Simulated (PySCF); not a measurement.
**Computed structure and properties of [La(C6H6)(CH3)2]+**

System: [La(C6H6)(CH3)2]+ (singlet; a saddle point, relaxed within its symmetry); start: template (C2v). Method: PySCF 2.14.0, RKS BP86, La lcecp-1-SVP with ECP46, C def2-SVP, H def2-SVP; non-relativistic Hamiltonian with scalar-relativistic core potentials where named; density fitting; no spin-orbit coupling.

Input of the relaxation:

```python
mol = gto.M(atom='''
La     0.00000     0.00000    -0.50909
C      1.22110     0.70500     1.77001
C      0.00000     1.41000     1.77001
C     -1.22110     0.70500     1.77001
C     -1.22110    -0.70500     1.77001
C     -0.00000    -1.41000     1.77001
C      1.22110    -0.70500     1.77001
H      2.16510     1.25000     1.82001
H      0.00000     2.50000     1.82001
H     -2.16510     1.25000     1.82001
H     -2.16510    -1.25000     1.82001
H     -0.00000    -2.50000     1.82001
H      2.16510    -1.25000     1.82001
C      1.89860     0.00000    -2.20539
H      1.82710     0.89000    -2.83069
H      2.85420    -0.00000    -1.68109
H      1.82710    -0.89000    -2.83069
C     -1.89860     0.00000    -2.20539
H     -1.82710    -0.89000    -2.83069
H     -2.85420     0.00000    -1.68109
H     -1.82710     0.89000    -2.83069''',
    basis={'La': 'lcecp-1-SVP', 'C': 'def2-SVP', 'H': 'def2-SVP'},
    ecp={'La': 'lcecp-1-SVP'},
    charge=1, spin=0)
mf = dft.RKS(mol, xc='B88,P86')
mf.grids.atom_grid = (50, 194)  # f atoms: unpruned, at least (60, 302)
mf = mf.density_fit()  # fitting sets: La AutoAux, C def2-universal-JKFIT, H def2-universal-JKFIT
mf.conv_tol = 1e-08; mf.max_cycle = 55
mf.kernel(dm0)  # dm0: converged density of the start geometry
# quasi-Newton relaxation in Cartesian coordinates to a largest gradient under 0.00045 Eh/bohr, steps kept in the point group
```

Run from Python with OMP_NUM_THREADS=4; the lines above give its settings. Where DIIS fails, smearing, a level shift and second-order steps follow.
It took 2.9 min on 4 threads of Arm Neoverse V2 (shared host), from the converged density of the start.

Course of the relaxation:

```csv
step,energy above end (eV),largest force component within the symmetry (eV/Å)
0,1.4361,5.985
1,1.0285,4.911
2,0.5151,2.894
3,0.2182,1.144
4,0.0952,0.439
5,0.0556,0.221
6,0.0377,0.132
7,0.0219,0.167
10,0.0027,0.073
11,0.0008,0.052
12,0.0003,0.021
13,0.0002,0.007
14,0.0001,0.008
15,0.0000,0.010
```
(The steps between are left out.)

Relaxed geometry (C2v):

```xyz
21

La    0.0000    0.0000   -0.9555
C     1.2260    0.7059    1.9557
C     0.0000    1.4120    1.9454
C    -1.2260    0.7059    1.9557
C    -1.2260   -0.7059    1.9557
C     0.0000   -1.4120    1.9454
C     1.2260   -0.7059    1.9557
H     2.1799    1.2565    1.9822
H     0.0000    2.5140    1.9749
H    -2.1799    1.2565    1.9822
H    -2.1799   -1.2565    1.9822
H     0.0000   -2.5140    1.9749
H     2.1799   -1.2565    1.9822
C     1.9787    0.0000   -2.3732
H     1.9602    0.8895   -3.0520
H     2.9750    0.0000   -1.8734
H     1.9602   -0.8895   -3.0520
C    -1.9787    0.0000   -2.3732
H    -1.9602   -0.8895   -3.0520
H    -2.9750    0.0000   -1.8734
H    -1.9602    0.8895   -3.0520
```

```csv
contact,Å
La1–C3 (C6H6),3.226
La1–C14 (CH3),2.434
La1–C18 (CH3),2.434
```

On the finer grid (75, 302):

* HOMO: -8.99 eV
* LUMO: -6.85 eV
* Dipole about the centre of mass: 3.83 D
* Set of Mulliken populations of La1 outside the core potential: s 2.25, p 6.16, d 1.47, f 0.04
* D3(BJ) dispersion energy (not in the energies): -1.036 eV

```csv
atom,Mulliken (e),Löwdin (e),spin (e)
La1,1.09,0.83,0.00
C2,-0.02,0.01,0.00
C3,-0.07,0.00,0.00
C4,-0.02,0.01,0.00
C5,-0.02,0.01,0.00
C6,-0.07,0.00,0.00
C7,-0.02,0.01,0.00
H8,0.09,0.07,0.00
H9,0.09,0.07,0.00
H10,0.09,0.07,0.00
H11,0.09,0.07,0.00
H12,0.09,0.07,0.00
H13,0.09,0.07,0.00
C14,-0.51,-0.36,0.00
H15,0.10,0.07,0.00
H16,0.10,0.06,0.00
H17,0.10,0.07,0.00
C18,-0.51,-0.36,0.00
H19,0.10,0.07,0.00
H20,0.10,0.06,0.00
H21,0.10,0.07,0.00
```

The large-core potential holds the 4f shell empty.

On the grid (50, 194), as all that follows. Harmonic modes: 4 unstable, so a saddle point once the symmetry is let go (counted below −25 cm⁻¹); lowest -88 cm⁻¹ (negative: unstable), highest 3133 cm⁻¹, zero-point energy 4.395 eV.

Taking off one C6H6 (charge 0, singlet; the rest: singlet) in vacuum, both parts rigid, costs 1.17 eV; the small basis without counterpoise inflates it.

Rigid scan of C6H6 along the line from its metal, all other atoms held (where the atom bridges, its other bond changes as well):

(distance to the ring centre (Å), energy (eV)): (2.62, 0.189), (2.72, 0.076), (2.82, 0.018), (2.92, 0.000), (3.02, 0.012), (3.12, 0.044), (3.32, 0.145), (3.62, 0.325), (4.02, 0.542), (4.52, 0.739)

Taking off one CH3 (charge -1, singlet; the rest: singlet) in vacuum, both parts rigid, costs 13.18 eV; the small basis without counterpoise inflates it. Most of it is the attraction of opposite charges; other ways to part are cheaper, and one spin state was tried for the rest.

Rigid scan of CH3 along the line from its metal, all other atoms held (where the atom bridges, its other bond changes as well):

distance to C14 (Å), energy (eV) and a bar:
```
     2.13      0.596 #######
     2.23      0.234 ###
     2.33      0.052 #
     2.43      0.000 
     2.53      0.040 
     2.63      0.144 ##
     2.83      0.468 #####
     3.13      1.070 ############
     3.53      1.854 #####################
     4.03      2.631 ##############################
```

One start shape was tried, so this needn't be the lowest isomer.
